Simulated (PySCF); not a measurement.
**[La(CN)2]+ at several levels of theory**

Computed with PySCF 2.14.0 (density fitting, no spin-orbit coupling) at the geometry relaxed with PBE0:

```xyz
5
[La(CN)2]+ (singlet)
La    0.0000    0.0000   -0.6482
C     1.9684    0.0000    0.7047
N     2.9773    0.0000    1.2938
C    -1.9684    0.0000    0.7047
N    -2.9773    0.0000    1.2938
```

```
level                                              basis    state  HOMO (eV)  gap (eV)  charge on La1 (e)  population of f-type functions on La1 (core shells left out)  dipole about the centre of mass (D)  largest force component (eV/Å)
 PBE0     La def2-SVP with ECP46, C def2-SVP, N def2-SVP  singlet     -13.80      5.51               1.62                                                          0.08                                 8.76                            0.01
wB97X                                           the same  singlet     -16.17     10.01               1.69                                                          0.08                                 9.35                            0.54
 PBE0  La def2-TZVP with ECP46, C def2-TZVP, N def2-TZVP  singlet     -13.81      5.51               1.81                                                          0.06                                 8.89                            0.75
```

Charges are Mulliken's, which hang on the basis. The relaxation used the grid (50, 194), these runs (75, 302) or, all-electron (x2c bases, spin-free X2C Hamiltonian), (99, 590).

(1) What does CAM-B3LYP with La def2-SVP with ECP46, C def2-SVP, N def2-SVP give here?

Results:

(1) state singlet, HOMO (eV) -15.12, gap (eV) 7.69, charge on La1 (e) 1.63, population of f-type functions on La1 (core shells left out) 0.08, dipole about the centre of mass (D) 9.08, largest force component (eV/Å) 0.65. Time: 3.7 s on 2 threads of Arm Neoverse V2, on a shared host, from an already converged density.
